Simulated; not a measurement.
**Which isomer of CH4BrClSi gives these data?**

These gas-phase data were calculated for one isomer of CH4BrClSi at B3LYP-D3(BJ)/def2-SVP (harmonic, unscaled wavenumbers; equilibrium rotational constants with average atomic masses):

| Item | Value |
| --- | --- |
| rotational constants | 15.32, 0.7611, 0.7349 GHz |
| all wavenumbers above 1500 cm⁻¹ | 3170, 3095, 2274, 2264 |
| dipole moment | 0.45 D (PBE0/def2-TZVPD) |

Candidates:

(1) `C[Si@H](Cl)Br`, a singlet
(2) `Cl[SiH2]CBr`, a singlet

Which candidate do the data belong to?

Candidate (2). 2 modes lie between 2000 and 2380 cm⁻¹, one for each Si–H bond, while (1) has 1.

The same quantities for all candidates:

```
     rotational constants (GHz)  wavenumbers above 1500 cm⁻¹  dipole (D)  E above the lowest, B3LYP-D3(BJ)/def2-SVP (kcal/mol)
(1)          3.957, 1.445, 1.13       3142, 3133, 3036, 2266        2.08                                                   0.0
(2)       15.32, 0.7611, 0.7349       3170, 3095, 2274, 2264        0.45                                                  37.5
```

Harmonic stretches to hydrogen usually lie a few per cent above observed fundamentals. Each candidate is one conformer. Programs: an electronic-structure code.

Time and hardware: 6 timed runs behind this (inputs of 8 atoms) took 11 to 92 s of wall time each (median 14 s), on 2 threads of Arm Neoverse V1. Launch command: `dft run input.yaml --threads 2 --pin off --max-ram 4350MiB --events-out events.jsonl --progress --plain --runs-dir runs`. The hosts were shared, and the program was a development build.
